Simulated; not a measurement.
The numbers below are computed, except where a source is named.
K2+, configuration [Ne] 3s2 3p5. Level of theory: scalar-relativistic Kohn-Sham, LDA (Slater exchange, VWN5 correlation), spin-unpolarised, spherical densities, finite nucleus; Fermi nuclear charge, rms radius 3.4349 fm (a radial shooting solver on a logarithmic mesh with Libxc functionals).

Normalised radial functions P(r) = r R(r), r in bohr:

r	2s	2p
0.002982	0.1343	0.0020
0.003761	0.1665	0.0032
0.004781	0.2070	0.0050
0.006078	0.2559	0.0079
0.007665	0.3122	0.0123
0.009744	0.3800	0.0194
0.01239	0.4571	0.0304
0.01562	0.5387	0.0466
0.01986	0.6259	0.0721
0.02504	0.7056	0.1089
0.03184	0.7709	0.1648
0.04047	0.8004	0.2453
0.05104	0.7726	0.3538
0.06489	0.6588	0.5042
0.08183	0.4437	0.6899
0.104	0.1008	0.9194
0.1322	-0.3500	1.1698
0.1668	-0.8376	1.3995
0.212	-1.3023	1.5751
0.2695	-1.6101	1.6323
0.3399	-1.6688	1.5376
0.4321	-1.4628	1.2855
0.5449	-1.0805	0.9428
0.6927	-0.6421	0.5759
0.8806	-0.2977	0.2842
1.111	-0.1066	0.1119
1.412	-0.0257	0.0310
1.795	-0.0040	0.0058
2.263	-0.0004	0.0007
2.877	0.0000	0.0000
3.629	0.0000	0.0000
4.613	0.0000	0.0000

2s: eigenvalue -375.62 eV, 1 radial node at r = 0.110 bohr, <r> = 0.389 bohr, 90 % of the charge inside 0.606 bohr. 2p: eigenvalue -303.47 eV, 0 radial nodes, <r> = 0.351 bohr, 90 % of the charge inside 0.580 bohr.

Cost: the calculation behind this took 0.07 s of wall time on one thread (processor not recorded).
